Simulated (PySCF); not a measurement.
Screening by computed properties: pick the candidate that meets the target.

All species are isolated and taken at one optimised geometry (atoms past krypton carry core potentials, spin–orbit coupling is left out); the electronic structure was computed with PySCF and density fitting.

The conformers computed, where there is a choice (atom-mapped SMILES and torsion angles):
- `[NH2:1][SiH2:2][C:3]([F:4])([F:5])[F:6]`: N1–Si2–C3–F4 60°, H–N1–Si2–C3 74°, H–N1–Si2–C3 -74°
- `[Cl:1][CH2:2][CH:3]1[CH2:4][CH2:5]1`: Cl1–C2–C3–C4 -79°
- `[CH3:1][CH:2]([CH3:3])[SiH2:4][SiH2:5][O:6][SiH3:7]`: C1–C2–Si4–Si5 56°, C2–Si4–Si5–O6 173°, Si4–Si5–O6–Si7 -178°

Question: Wanted: smallest rotational constant above 1.85 GHz (PBE0-D3(BJ)/def2-SVP) and lowest triplet excitation (Tamm–Dancoff) below 5.7 eV (TDA B3LYP/def2-SVPD), at PBE0-D3(BJ)/def2-SVP geometries. Which candidate meets both?
A. `CB(C)[SiH3]`
B. `CC(C)[SiH2][SiH2]O[SiH3]`
C. `C1C(C1)CCl`
D. `N[SiH2]C(F)(F)F`

Answer: A. Computed values:
```csv
species,smallest rotational constant,lowest triplet excitation (Tamm–Dancoff)
CC(C)[SiH2][SiH2]O[SiH3],0.444 GHz,5.35 eV
N[SiH2]C(F)(F)F,1.809 GHz,5.97 eV
C1C(C1)CCl,1.890 GHz,6.51 eV
CB(C)[SiH3],2.495 GHz,3.84 eV
```

Question: Wanted: electronic spatial extent ⟨r²⟩ about the centre of nuclear charge below 600 bohr² (B3LYP/def2-SVPD) and dipole moment below 2.4 D (B3LYP/def2-SVPD), at PBE0-D3(BJ)/def2-SVP geometries. Which candidate meets both?
A. `C1C(C1)CCl`
B. `CB(C)[SiH3]`
C. `N[SiH2]C(F)(F)F`
D. `CC(C)[SiH2][SiH2]O[SiH3]`

Answer: B. Computed values:
| species | electronic spatial extent ⟨r²⟩ about the centre of nuclear charge | dipole moment |
| --- | --- | --- |
| CB(C)[SiH3] | 554 bohr² | 1.37 D |
| C1C(C1)CCl | 645 bohr² | 2.24 D |
| N[SiH2]C(F)(F)F | 710 bohr² | 2.58 D |
| CC(C)[SiH2][SiH2]O[SiH3] | 2561 bohr² | 1.09 D |

Question: Wanted: HOMO–LUMO gap below 6.3 eV (B3LYP/def2-SVPD) and static isotropic polarisability above 140 au (B3LYP/def2-SVPD), at PBE0-D3(BJ)/def2-SVP geometries. Which candidate meets both?
A. `CO[c-]12->[Zr+]345([Cl])([Cl])([Cl])<-[cH]([cH]->3[cH]->41)[cH]->52`
B. `ClCC1CC1`
C. `CB(C)[SiH3]`
D. `FC(F)(F)[SiH2]N`
E. `CC(C)[SiH2][SiH2]O[SiH3]`

Answer: A. Computed values:
```
                                                            species  HOMO–LUMO gap  static isotropic polarisability
CO[c-]12->[Zr+]345([Cl])([Cl])([Cl])<-[cH]([cH]->3[cH]->41)[cH]->52        4.79 eV                         150.9 au
                                                        CB(C)[SiH3]        5.87 eV                          72.1 au
                                           CC(C)[SiH2][SiH2]O[SiH3]        6.74 eV                         126.9 au
                                                    FC(F)(F)[SiH2]N        7.45 eV                          51.0 au
                                                           ClCC1CC1        8.23 eV                          62.3 au
```

Question: Wanted: HOMO energy below -7.9 eV (B3LYP/def2-SVPD) and lowest singlet excitation above 6.7 eV (TDDFT B3LYP/def2-SVPD), at PBE0-D3(BJ)/def2-SVP geometries. Which candidate meets both?
A. `N[SiH2]C(F)(F)F`
B. `C1CC1CCl`
C. `CO[c-]12->[Zr+]345([Cl])([Cl])([Cl])<-[cH]([cH]->3[cH]->41)[cH]->52`
D. `[SiH3]B(C)C`

Answer: B. Computed values:
| species | HOMO energy | lowest singlet excitation |
| --- | --- | --- |
| C1CC1CCl | -8.00 eV | 7.11 eV |
| N[SiH2]C(F)(F)F | -7.82 eV | 6.34 eV |
| [SiH3]B(C)C | -7.44 eV | 4.60 eV |
| CO[c-]12->[Zr+]345([Cl])([Cl])([Cl])<-[cH]([cH]->3[cH]->41)[cH]->52 | -7.06 eV | 3.86 eV |

Wall-clock times with 10 to 21 atoms in the input: PBE0-D3(BJ)/def2-SVP geometry optimisation (4 runs), 26 s to 12 min each; TDDFT B3LYP/def2-SVPD (5 runs), 27 s to 19 min each. They ran on one thread of Arm Neoverse N1 or Intel Xeon at 2.5 GHz (where recorded). This isn't a like-for-like benchmark. Some hosts were shared with other jobs, which can slow a run.
